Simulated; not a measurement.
Geometry optimisation, DFT PBEsol, scalar-relativistic, plane waves, PAW.

Input:

```yaml
crystal:
  lattice:
    - [5.048742, 0.0, 0.0]
    - [2.524371, 4.372339, 0.0]
    - [0.0, 0.0, 16.486426]
  atoms:
    - { symbol: H, position: [0.1666667, 0.1666667, 0.060656] }
    - { symbol: H, position: [0.6666667, 0.1666667, 0.060656] }
    - { symbol: H, position: [0.1666667, 0.6666667, 0.060656] }
    - { symbol: H, position: [0.6666667, 0.6666667, 0.060656] }
    - { symbol: C, position: [0.1666667, 0.1666667, 0.1273775] }
    - { symbol: C, position: [0.6666667, 0.1666667, 0.1273775] }
    - { symbol: C, position: [0.1666667, 0.6666667, 0.1273775] }
    - { symbol: C, position: [0.6666667, 0.6666667, 0.1273775] }
    - { symbol: C, position: [-0.1666667, 0.3333333, 0.1586326] }
    - { symbol: C, position: [0.3333333, 0.3333333, 0.1586326] }
    - { symbol: C, position: [-0.1666667, 0.8333333, 0.1586326] }
    - { symbol: C, position: [0.3333333, 0.8333333, 0.1586326] }
    - { symbol: C, position: [-0.1666667, 0.3333333, 0.252398] }
    - { symbol: C, position: [0.3333333, 0.3333333, 0.252398] }
    - { symbol: C, position: [-0.1666667, 0.8333333, 0.252398] }
    - { symbol: C, position: [0.3333333, 0.8333333, 0.252398] }
    - { symbol: C, position: [0.0, 0.0, 0.2836531] }
    - { symbol: C, position: [0.5, 0.0, 0.2836531] }
    - { symbol: C, position: [0.0, 0.5, 0.2836531] }
    - { symbol: C, position: [0.5, 0.5, 0.2836531] }
    - { symbol: Cl, position: [0.5, 0.0, 0.3934404] }
    - { symbol: Cl, position: [0.0, 0.5, 0.3934404] }
    - { symbol: Cl, position: [0.5, 0.5, 0.3934404] }
    - { symbol: W, position: [0.2338463, 0.2551418, 0.5402278], spin: 1.0 }
magnetization:
  spin_polarized: true
basis:
  ecutwfc: 420.0
kpoints:
  mp_grid: { grid: [3, 3, 1] }
hamiltonian:
  xc: pbesol
  pseudopotentials: { kind: paw, paw: { folder: soft_1 } }
scf:
  occupations: { method: gaussian, width: 0.05 }
  lower_state_search: "off"
relax:
  f_tol: 0.03
  max_steps: 60
  adjacent_minimum: "off"
  constraints: [{ sites: [0, 1, 2, 3, 4, 5, 6, 7, 8, 9, 10, 11] }]
```

Run as:

```bash
$ dft run input.yaml --threads 2 --pin off --max-ram 5120MiB --backend cpu --events-out ev --progress --plain --runs-dir out
```

Task: Where does it end, and by what steps?

Result: The forces met the threshold. Limits of this set-up: coarse k mesh, thin slab, slab without dipole correction, PAW files made for another functional. After 58 steps the energy has fallen by 12.506 eV; W24 moved furthest, 3.65 Å. Parted: C18–Cl21 (1.81 → 3.39 Å), C19–Cl22 (1.81 → 4.11 Å). Joined: C15–W24 (5.41 → 2.23 Å), C17–W24 (4.74 → 2.13 Å), C18–W24 (4.43 → 2.24 Å), C19–W24 (4.40 → 2.20 Å).

| step | energy less start (eV) | largest force component (eV/Å) | accepted |
| --- | --- | --- | --- |
| 0 | 0.0000 | 1.803 | yes |
| 2 | -0.3246 | 0.914 | yes |
| 4 | -1.0936 | 1.240 | yes |
| 6 | -1.9465 | 0.931 | yes |
| 8 | -2.6666 | 1.321 | yes |
| 10 | -3.5685 | 1.612 | yes |
| 12 | -4.4192 | 1.619 | yes |
| 14 | -5.1947 | 1.184 | yes |
| 16 | -5.7721 | 0.818 | yes |
| 18 | -6.1642 | 0.482 | yes |
| 20 | -6.4480 | 0.302 | yes |
| 22 | -6.6999 | 0.189 | yes |
| 24 | -6.8811 | 0.412 | yes |
| 26 | -6.9484 | 0.217 | yes |
| 28 | -6.9827 | 0.138 | yes |
| 30 | -7.0275 | 0.253 | yes |
| 32 | -7.1342 | 0.200 | yes |
| 34 | -7.2858 | 0.430 | yes |
| 36 | -7.5570 | 0.584 | yes |
| 38 | -7.7731 | 1.289 | yes |
| 40 | -7.9724 | 0.309 | yes |
| 42 | -8.2376 | 0.704 | yes |
| 44 | -9.0813 | 1.025 | yes |
| 46 | -9.7616 | 0.976 | yes |
| 48 | -10.9160 | 1.235 | yes |
| 50 | -11.7664 | 0.912 | yes |
| 52 | -12.3048 | 1.415 | yes |
| 54 | -12.4789 | 0.410 | yes |
| 56 | -12.5015 | 0.242 | yes |
| 58 | -12.5061 | 0.022 | yes |

```xyz
24
Lattice="5.0487 0.0000 0.0000 2.5244 4.3723 0.0000 0.0000 0.0000 16.4864" Properties=species:S:1:pos:R:3
H 1.262 0.729 1.000
H 3.787 0.729 1.000
H 2.524 2.915 1.000
H 5.049 2.915 1.000
C 1.262 0.729 2.100
C 3.787 0.729 2.100
C 2.524 2.915 2.100
C 5.049 2.915 2.100
C 0.000 1.457 2.615
C 2.524 1.457 2.615
C 1.262 3.644 2.615
C 3.787 3.644 2.615
C 0.000 1.461 4.224
C 2.511 1.443 4.191
C 1.266 3.642 4.093
C 3.793 3.649 4.206
C -0.008 -0.004 4.650
C 2.559 -0.027 4.694
C 1.266 2.213 4.672
C 3.759 2.184 4.621
Cl 0.640 0.589 7.416
Cl 0.811 3.563 8.529
Cl 3.479 2.209 6.480
W 1.414 3.654 6.321
```

Run time: 12 min on 2 threads of AMD EPYC 7B13 (Zen 3), on a shared host, peak memory 1.1 GiB.
